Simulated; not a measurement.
Series SiMe2X2: PBE-D4/def2-TZVP single points on relaxed structures, gas phase. Binding counts from free atoms in the multiplicity of their measured ground term, without zero-point energy. A dash marks a value that wasn't run or was left out as unsound. The structures are stationary points that may keep the symmetry of their start. Remarks come from the PBE and PBE0 runs and from stability tests at other levels; not every state was tested. HOMO above LUMO (over both spins in singlets and doublets, within one spin in higher multiplets; at PBE or PBE0), or a gap under 0.15 eV within one spin, warns that the state may not be the lowest or that an electron is smeared out.

| species | atoms | state | geometry | HOMO (eV) | LUMO (eV) | gap (eV) | vertical IE (eV) | binding per atom (eV) | point group (within 0.1 Å) | remarks |
| --- | --- | --- | --- | --- | --- | --- | --- | --- | --- | --- |
| SiF2Me2 (C2H6F2Si) | 11 | singlet | PBE0-D4/def2-SVP | -7.61 | 0.09 | 7.70 | 10.79 | 4.21 | – | – |
| Si(OH)2Me2 (C2H8O2Si) | 13 | singlet | PBE-D4/def2-SVP | -6.83 | -0.23 | 6.60 | 9.82 | 4.10 | C2 | – |
| Si(CCH)2Me2 (C6H8Si) | 15 | singlet | PBE0-D4/def2-SVP | -6.70 | -1.19 | 5.51 | 9.22 | 4.53 | C2v | – |
| Si(NCO)2Me2 (C4H6N2O2Si) | 15 | singlet | PBE-D4/def2-SVP | -7.07 | -0.76 | 6.30 | 9.55 | 4.89 | C2v | – |
| Si(OAc)2Me2 (C6H12O4Si) | 23 | singlet | r2SCAN-D4/def2-SVP | -6.18 | -1.06 | 5.12 | 8.89 | 4.56 | C2 | gap within one spin near zero at PBE or PBE0 (+1 doublet) |
| SiEt2Me2 (C6H16Si) | 23 | singlet | B3LYP-D4/def2-SVP | -6.41 | 0.09 | 6.50 | 9.08 | 4.05 | – | gap within one spin near zero at PBE or PBE0 (+1 doublet) |
| SiMe2(OiPr)2 (C8H20O2Si) | 31 | singlet | r2SCAN-D4/def2-SVP | -5.98 | 0.03 | 6.01 | 8.46 | 4.22 | – | – |
| Si(NMeEt)2Me2 (C8H22N2Si) | 33 | singlet | PBE-D4/def2-SVP | -4.69 | 0.00 | 4.69 | – | 4.09 | – | gap within one spin near zero at PBE or PBE0 (+1 doublet) |
| SiMe2(SiMe3)2 (C8H24Si3) | 35 | singlet | PBE-D4/def2-SVP | -5.46 | -0.41 | 5.06 | – | 3.97 | – | – |
| Si(tBu)2Me2 (C10H24Si) | 35 | singlet | PBE-D4/def2-SVP | -5.97 | -0.08 | 5.89 | – | 4.14 | C2 | – |

The gap (eV) runs from 4.69 (Si(NMeEt)2Me2) to 7.70 (SiF2Me2). The vertical IE (eV) runs from 8.46 (SiMe2(OiPr)2) to 10.79 (SiF2Me2).

Time and hardware: 44 of the runs behind this (inputs of 11 to 35 atoms) needed 2.9 to 90 s of wall time each (median 13 s), on 2 to 4 threads of various AMD EPYC, Arm Neoverse and Intel Xeon processors, plus one NVIDIA H100 GPU for 5 of the runs. Of these: PBE-D4/def2-TZVP single point (24 runs, 11 to 35 atoms), 2.9 to 90 s each on 2 to 4 threads, plus one NVIDIA H100 GPU for 3 of the runs; B3LYP-D4/def2-SVP relaxation (23 atoms), 62 s on 4 threads. Launch command of the longest: `dft run in.yaml --threads 4 --pin off --events-out ev --progress --plain --max-ram 4787MiB`. Each time covers all that its run computed. The hosts and some GPUs were shared with other jobs. The program was a development build.
